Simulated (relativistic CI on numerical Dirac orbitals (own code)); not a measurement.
Method of calculation: Dirac-Coulomb-Breit CI, orbitals from a KLI potential per configuration, model QED (radiative potential, 1s self-energy scaled to tabulated hydrogen-like ionisation energies), unscaled Slater integrals (own radial code, finite nucleus).

The strongest absorption lines from the ground level of an ion, among the configurations computed and to levels below about 1490 eV (vacuum wavelength in Å, gf): 9.0159 (1.6), 9.0423 (0.79), 23.012 (4.6), 23.298 (1.6), 23.338 (6.6), 23.358 (3.7), 29.281 (1.4), 29.286 (1.1).

(1) Which ion is it?
A. Ts LXXIII
B. No LVIII
C. Bh LXI
D. Bh LXIII

## Answers

(1) D. Bh LXIII has 45 electrons and the ground level 4s2.4p6.4d9 2D_5/2; the strongest line goes to 4s2.4p6.4d8.4f 2F°_7/2. The pattern of lines fixes the number of electrons, and along that sequence the line energies rise steadily with the charge (about as its square where n changes within one kind of shell, about linearly where n is kept but much faster in heavy ions where fine structure, which grows about as Z⁴, sets the gap, and irregularly where shells cross), which fixes Z. Configurations outside the model, such as inner-shell arrays, can give stronger lines. At this charge energies of transitions that change n are usually good to better than 1 %, and those within a shell (Δn = 0) to a few per cent.

LS names give the leading component of a level, which can be under half, so a name can repeat, a term be missing and a line seem to break the LS rules.

Run time: the run behind this needed 1.8 s on one thread of Intel Xeon Platinum 8488C (Sapphire Rapids). The host was shared with other jobs, which can slow a run.
